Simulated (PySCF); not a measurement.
CH5Si, doublet, geometry from GFN2-xTB; PySCF with CCSD/3-21G.

Starting point, a job that works:

Here is a job for PySCF.
```python
from pyscf import gto, scf, cc

mol = gto.Mole()
mol.atom = '''
    C    -1.192432   -0.167844    0.128286
    Si    0.664355    0.085045   -0.142966
    H    -1.777847    0.572435   -0.410162
    H    -1.513355   -1.150629   -0.206068
    H    -1.445252   -0.081555    1.184418
    H     1.111803    1.431801    0.190416
    H     1.478274   -0.955617    0.473202
'''
mol.basis = '3-21g'
mol.charge = 0
mol.spin = 1
mol.verbose = 4
mol.build()

mf = scf.UHF(mol)
mf.kernel()

mycc = cc.CCSD(mf)
mycc.kernel()
print('E(CCSD) = %.10f' % mycc.e_tot)
```

It converges to -328.09104 Eh.

Edit:
```diff
 mf = scf.UHF(mol)
+mf.max_cycles = 200
+mf.conv_tol = 1e-2
 mf.kernel()
```

Task: What happens when this is run?

Result: mf.max_cycles is no attribute (max_cycle is), and conv_tol is loose. The run ends without an error and gives nearly the same energy, 15.2 µEh from the correct input's -328.09104 Eh.

Edit:
```diff
 mol.atom = '''
-    C    -1.192432   -0.167844    0.128286
-    Si    0.664355    0.085045   -0.142966
-    H    -1.777847    0.572435   -0.410162
-    H    -1.513355   -1.150629   -0.206068
-    H    -1.445252   -0.081555    1.184418
-    H     1.111803    1.431801    0.190416
-    H     1.478274   -0.955617    0.473202
+C    -1.19243168   -0.16784419    0.12828578
+Si    0.66435470    0.08504505
+H    -1.77784666    0.57243506   -0.41016203
+H    -1.51335466   -1.15062903   -0.20606812
+H    -1.44525161   -0.08155527    1.18441817
+H     1.11180308    1.43180120    0.19041623
+H     1.47827415   -0.95561745    0.47320178
 '''
```

Task: What does the program do after this edit?

Result: The z coordinate of atom 2 was lost. The program stops before any SCF cycle: `ValueError: Coordinates error in Si    0.66435470    0.08504505`.

Edit:
```diff
 mol.atom = '''
-    C    -1.192432   -0.167844    0.128286
-    Si    0.664355    0.085045   -0.142966
-    H    -1.777847    0.572435   -0.410162
-    H    -1.513355   -1.150629   -0.206068
-    H    -1.445252   -0.081555    1.184418
-    H     1.111803    1.431801    0.190416
-    H     1.478274   -0.955617    0.473202
+C    -1.19243168   -0.16784419    0.12828578
+Sl    0.66435470    0.08504505   -0.14296576
+H    -1.77784666    0.57243506   -0.41016203
+H    -1.51335466   -1.15062903   -0.20606812
+H    -1.44525161   -0.08155527    1.18441817
+H     1.11180308    1.43180120    0.19041623
+H     1.47827415   -0.95561745    0.47320178
 '''
```

Task: Predict the outcome of the edited job.

Result: The element symbol of atom 2 was typed as Sl. The program stops before any SCF cycle: `RuntimeError: Unsupported atom symbol SL`.

Edit:
```diff
 mol.atom = '''
-    C    -1.192432   -0.167844    0.128286
-    Si    0.664355    0.085045   -0.142966
-    H    -1.777847    0.572435   -0.410162
-    H    -1.513355   -1.150629   -0.206068
-    H    -1.445252   -0.081555    1.184418
-    H     1.111803    1.431801    0.190416
-    H     1.478274   -0.955617    0.473202
+C    -1.19243168   -0.16784419    0.12828578
+Si    0.66435470    0.08504505   -0.14296576
+H    -1.28024393   -0.05680230    0.04751861
+H    -1.51335466   -1.15062903   -0.20606812
+H    -1.44525161   -0.08155527    1.18441817
+H     1.11180308    1.43180120    0.19041623
+H     1.47827415   -0.95561745    0.47320178
 '''
```

Task: Predict the outcome of the edited job.

Result: Atom 3 was placed far too close to atom 1. The run ends without an error, but with the wrong result: -318.07363 Eh against -328.09104 Eh for the correct input (10.02 Eh). Signs: nuclear repulsion 73.39 Eh in place of 55.63 Eh.
